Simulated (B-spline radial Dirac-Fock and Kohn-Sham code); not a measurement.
No⁶³⁺: scattering cross sections and density moments

System: nobelium as No⁶³⁺, configuration [Kr] 4d3.

These are calculated numbers from a radial atomic solver; the model is Dirac-Fock densities.

| Quantity | Value |
| --- | --- |
| Sum of ⟨r⟩ | 5.483 bohr |
| Sum of ⟨r²⟩ | 1.198 bohr² |
| Sum of ⟨1/r⟩ | 818.26 per bohr |
| Langevin diamagnetic susceptibility | -0.949 × 10⁻⁶ cm³/mol |
| Lamb shielding (α²/3)Σ⟨1/r⟩ | 14520 ppm |

Coherent scattering is the Thomson cross section weighted by f₀², without anomalous dispersion; incoherent scattering is Klein-Nishina weighted by S. The Lamb formula is the non-relativistic shielding expression. Electron correlation is left out. A dash stands where the photon energy is too low for the impulse approximation behind that column.

```
hν (keV)  coherent (b)  incoherent (b)  incoherent per electron (b)
       5         975.9               –                            –
  8.0478         923.5               –                            –
      10         881.5               –                            –
 17.4793         697.9               –                            –
      30         450.3           6.326                        0.162
      50         253.8           9.266                        0.238
     500         6.096           10.43                        0.267
    1000         1.664           7.966                        0.204
```

Incoherent scattering overtakes coherent scattering between 50 and 500 keV.
